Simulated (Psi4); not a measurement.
Input for Psi4:
```
memory 2 GB

molecule {
-1 1
C     0.11500632    0.05201120   -0.05302050
O     0.26258741    1.21666153   -0.49561643
O    -1.20825450   -0.24327257    0.45360888
H    -1.68617274    0.58417768    0.31791387
C     0.98094306   -0.97998349    0.03343690
H     0.68003939   -1.92741954    0.44895840
H     1.99577385   -0.87603609   -0.31331037
}

set {
  basis 6-31g*
  scf_type pk
  puream true
  d_convergence 1e-8
  dft_radial_points 99
  dft_spherical_points 590
}

energy('cam-b3lyp')
print_variables()
```

### Question
What does this run give for the total energy, number of basis functions, nuclear repulsion energy?

### Answer

```
Item                             Result
-------------------------  ------------
total energy               -228.3515 Eh
number of basis functions            62
nuclear repulsion energy    112.5199 Eh
```

A gas-phase anion may not be bound at this level; its values then depend on the basis.
